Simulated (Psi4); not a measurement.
C6H9FO (SMILES C=C1C[C@H](O)C[C@@H]1F), singlet, at a GFN2-xTB geometry.

Here is a job for Psi4.
```
memory 2 GB

molecule {
0 1
C     2.22663661    0.91063264    0.51830703
C     1.08461958    0.30470280    0.25007391
C     0.79674948   -0.59982499   -0.91320456
C    -0.59496256   -1.18400321   -0.64104338
O    -1.23634382   -1.46283348   -1.86007536
C    -1.28965435   -0.09554853    0.19261701
C    -0.17294078    0.44718065    1.07875122
F    -0.40478526    1.75706800    1.44502880
H     3.09152855    0.78877916   -0.11035641
H     2.32874289    1.56336931    1.36785303
H     0.74483065   -0.02437496   -1.84026090
H     1.55471049   -1.37088405   -1.04043781
H    -0.50635019   -2.10395283   -0.03990647
H    -2.12610296   -1.78653614   -1.68489290
H    -2.14139008   -0.46693361    0.76143298
H    -1.62584332    0.70217280   -0.47284114
H    -0.08899624   -0.11141997    2.02174611
}

set {
  basis sto-3g
  freeze_core true
  mp2_type conv
  scf_type pk
  puream true
  d_convergence 1e-8
}

energy('ccsd(t)')
print_variables()
```

Q: Predict the nuclear repulsion energy from CCSD(T)/STO-3G (Psi4).

A: 387.8015 Eh

Q: Estimate the total energy that CCSD(T)/STO-3G returns for this input.

A: -402.0014 Eh

Q: What MP2 correlation energy does CCSD(T)/STO-3G give?

A: -0.3627 Eh

Q: What is the computed coupled-cluster correlation energy (without the perturbative part) (CCSD(T)/STO-3G)?

A: -0.4657 Eh

Q: Estimate the number of basis functions that CCSD(T)/STO-3G returns for this input.

A: 49
